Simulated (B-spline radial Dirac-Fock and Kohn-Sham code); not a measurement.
Magnetic form factor of the 5d shell of Bk²²⁺

System: berkelium as Bk²²⁺, configuration 1s2 2s2 2p6 3s2 3p6 3d10 4s2 4p6 4d10 4f14 5s2 5p6 5d7.

Method: configuration-average Dirac-Fock orbitals. Computed with a radial atomic solver. ⟨j_K⟩ is the integral of the 5d radial density with the spherical Bessel function j_K(4πsr), s = sin θ/λ.

```csv
s (Å⁻¹),⟨j0⟩,⟨j2⟩,⟨j4⟩
0,1.0000,0.0000,0.0000
0.07,0.9794,0.0082,0.0000
0.09,0.9662,0.0135,0.0001
0.11,0.9498,0.0199,0.0001
0.14,0.9198,0.0316,0.0004
0.17,0.8836,0.0455,0.0008
0.22,0.8117,0.0725,0.0020
0.27,0.7282,0.1026,0.0044
0.34,0.5994,0.1460,0.0101
0.42,0.4479,0.1908,0.0207
0.53,0.2572,0.2326,0.0425
0.66,0.0892,0.2421,0.0752
0.83,-0.0192,0.1961,0.1148
1.03,-0.0267,0.1047,0.1347
1.29,0.0262,0.0141,0.1085
```

Radial moments of the shell: ⟨r²⟩ = 0.5751, ⟨r⁴⟩ = 0.4640, ⟨r⁶⟩ = 0.4842 in powers of bohr.
